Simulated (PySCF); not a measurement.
Electron correlation in Rf⁸⁹⁺ (rutherfordium, charge +89)

[Ne] 3s2 3p3, high-spin 4S determinant. Computed with PySCF 2.14 in an uncontracted even-tempered set (16 s from 36 bohr⁻², ratio 2.5; 10 p from 47 bohr⁻², ratio 2.5; 4 d from 180 bohr⁻², ratio 2.7; 4 f from 260 bohr⁻², ratio 2.7), with no relativity, point nucleus. Frozen: 1s2; 13 electrons correlated; the 17 highest virtual orbitals of each spin left out.

```json
{"level": "CCSD", "correlation energy (mhartree)": "-533.49"}
{"level": "(T)", "correlation energy (mhartree)": "-0.36"}
{"level": "CCSD(T)", "correlation energy (mhartree)": "-533.85"}
```

Diagnostics: T1 = 7.4e-05, D1 = 0.0002, largest double amplitude 0.015.

A non-relativistic calculation at this Z misses sizeable relativistic shifts. Spin-orbit coupling is strong in this species (close to jj coupling), so the high-spin LS determinant is a model state, not a physical level.

Cost of the coupled-cluster step: of the order of 30 core-seconds, for 13 correlated electrons.

At this charge a non-relativistic calculation is a model, useful for the Z dependence of the correlation energy.

Spin-orbit coupling is strong in this species, so the high-spin LS determinant is a model state.
